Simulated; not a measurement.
The numbers below are computed, except where a source is named.
All-electron atom: Ac3+ in [Xe] 4f14 5d10 6s1.5 6p6 6d0.5 (fractional occupations, a model configuration).

Code: a radial shooting solver on a logarithmic mesh with Libxc functionals. Model: Dirac Kohn-Sham, PBEsol, spin-unpolarised, spherical densities, finite nucleus; open shells fill j = l - 1/2 first; Fermi nuclear charge, rms radius 5.6697 fm.

Energy parts (hartree):
part                       energy
total                 -25764.9673
kinetic                30988.0360
electron-nucleus      -65918.7968
Hartree                 9608.9096
exchange-correlation    -443.1160

Orbitals (lengths in bohr, moments of r in powers of bohr; <r^-3> diverges for s and p1/2; r(max) is where P^2 peaks):
| orbital | occ. | eigenvalue (hartree) | <r> | <r^-3> | r(max) |
|---|---|---|---|---|---|
| 1s1/2 | 2 | -3922.872 | 0.01434 | - | 0.008620 |
| 2s1/2 | 2 | -724.2389 | 0.05947 | - | 0.05106 |
| 2p1/2 | 2 | -698.2641 | 0.04833 | - | 0.03672 |
| 2p3/2 | 4 | -578.9103 | 0.05815 | 31320 | 0.04527 |
| 3s1/2 | 2 | -181.2324 | 0.1547 | - | 0.1439 |
| 3p1/2 | 2 | -169.2982 | 0.1455 | - | 0.1334 |
| 3p3/2 | 4 | -142.0488 | 0.1633 | 7656 | 0.1505 |
| 3d3/2 | 4 | -122.6800 | 0.1411 | 1358 | 0.1160 |
| 3d5/2 | 6 | -117.0552 | 0.1463 | 1064 | 0.1206 |
| 4s1/2 | 2 | -45.67249 | 0.3377 | - | 0.3211 |
| 4p1/2 | 2 | -40.32890 | 0.3366 | - | 0.3172 |
| 4p3/2 | 4 | -33.34484 | 0.3725 | 1979 | 0.3508 |
| 4d3/2 | 4 | -24.70231 | 0.3710 | 326.3 | 0.3393 |
| 4d5/2 | 6 | -23.40705 | 0.3820 | 249.2 | 0.3492 |
| 4f5/2 | 6 | -12.07805 | 0.3761 | 59.84 | 0.2998 |
| 4f7/2 | 8 | -11.75177 | 0.3817 | 56.23 | 0.3041 |
| 5s1/2 | 2 | -10.48753 | 0.7148 | - | 0.6751 |
| 5p1/2 | 2 | -8.47023 | 0.7475 | - | 0.6975 |
| 5p3/2 | 4 | -6.89806 | 0.8275 | 443.4 | 0.7698 |
| 5d3/2 | 4 | -3.94492 | 0.9429 | 58.55 | 0.8435 |
| 5d5/2 | 6 | -3.71661 | 0.9722 | 44.12 | 0.8681 |
| 6s1/2 | 1.5 | -2.33058 | 1.583 | - | 1.458 |
| 6p1/2 | 2 | -1.75656 | 1.763 | - | 1.598 |
| 6p3/2 | 4 | -1.49032 | 1.965 | 73.99 | 1.781 |
| 6d3/2 | 0.5 | -0.80935 | 2.637 | 6.736 | 2.309 |
| 6d5/2 | 0 | -0.78315 | 2.714 | 5.103 | 2.379 |

The highest occupied level is 6d3/2 at -22.024 eV. Summed over all electrons, <r^2> = 53.94 bohr^2, which gives a Langevin (diamagnetic) susceptibility term of -42.7 x 10^-6 cm^3/mol. The electron density at the nucleus is 4.839e+06 e/bohr^3. The density falls to 0.001 e/bohr^3 at r = 3.83 bohr.

The run behind this needed 0.19 s of wall time on one thread (processor not recorded).
